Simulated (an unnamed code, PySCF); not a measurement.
Energy difference R1 + R2 → P1, each structure at its B3LYP-D3(BJ)/def2-TZVP stationary point, reached from a drawn start (curvature not checked).
R1: H2O (SMILES O), charge 0, multiplicity 1.
P1, B2H6O2 (SMILES BO.BO) (charge 0, multiplicity 1):
| atom | x (Å) | y (Å) | z (Å) |
|---|---|---|---|
| B | 0.3541 | 0.4558 | -1.3824 |
| H | -0.2894 | -0.5539 | -1.3960 |
| H | -0.0946 | 1.4923 | -0.9934 |
| O | 1.6097 | 0.3609 | -1.8605 |
| H | 2.1042 | 1.1877 | -1.8448 |
| B | -0.5223 | -0.5105 | 1.8488 |
| H | -0.6401 | -0.5261 | 3.0349 |
| H | 0.5011 | -0.1799 | 1.3163 |
| O | -1.5903 | -0.8791 | 1.1148 |
| H | -1.4323 | -0.8472 | 0.1622 |
R2: B2H4O (SMILES BOB), charge 0, multiplicity 1.

P less R. No zero-point or thermal terms. One arrangement of each flexible species, with no search for the lowest. No counterpoise correction.

Correlated levels freeze the cores.

Run with the unnamed code (Gaussian orbitals); PySCF for the D3/D4 terms. Each number belongs to the level named beside it.

```csv
level,reaction energy (kJ/mol)
HF/aug-cc-pVDZ,-37.0
SVWN5/def2-TZVPPD,-42.5
revPBE-D4/def2-TZVPPD,-33.4
r2SCAN-D4/def2-TZVPPD,-37.0
B3LYP-D4/def2-TZVPPD,-32.2
PBE0-D3(BJ)/def2-TZVPPD,-37.6
wB97X-V/def2-TZVPPD,-38.7
MP2/aug-cc-pVDZ,-47.1
CCSD(T)/aug-cc-pVTZ,(withheld)
```

**Question.** Some entries are withheld; supply them.

**Answer.** 
- CCSD(T)/aug-cc-pVTZ, reaction energy (kJ/mol): -40.6

The unnamed code is a program for electronic structure.
